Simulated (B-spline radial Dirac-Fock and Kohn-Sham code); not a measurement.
Magnetic form factor of the 6d shell of Pa

System: atomic protactinium in the configuration [Rn] 5f2 6d2 7s1 (not the ground configuration).

Calculated with a radial atomic solver, using Dirac-Fock orbitals of the configuration average with a finite nucleus. ⟨j_K⟩ is the integral of the 6d radial density with the spherical Bessel function j_K(4πsr), s = sin θ/λ.

```csv
s (Å⁻¹),⟨j0⟩,⟨j2⟩,⟨j4⟩
0,1.0000,0.0000,0.0000
0.05,0.7665,0.0872,0.0044
0.1,0.3620,0.1962,0.0366
0.15,0.0997,0.2053,0.0798
0.2,-0.0076,0.1542,0.1028
0.25,-0.0311,0.0942,0.1023
0.3,-0.0224,0.0473,0.0874
0.35,-0.0070,0.0173,0.0671
0.4,0.0053,0.0016,0.0471
0.45,0.0122,-0.0046,0.0301
0.5,0.0142,-0.0050,0.0172
0.6,0.0104,0.0003,0.0026
0.7,0.0040,0.0053,-0.0015
0.8,-0.0003,0.0070,-0.0006
0.9,-0.0018,0.0062,0.0016
1,-0.0015,0.0042,0.0033
1.1,-0.0005,0.0022,0.0041
1.2,0.0007,0.0007,0.0041
1.4,0.0020,-0.0005,0.0026
1.6,0.0019,-0.0002,0.0010
```

Radial moments of the shell: ⟨r²⟩ = 14.79, ⟨r⁴⟩ = 436.5, ⟨r⁶⟩ = 23120 in powers of bohr.
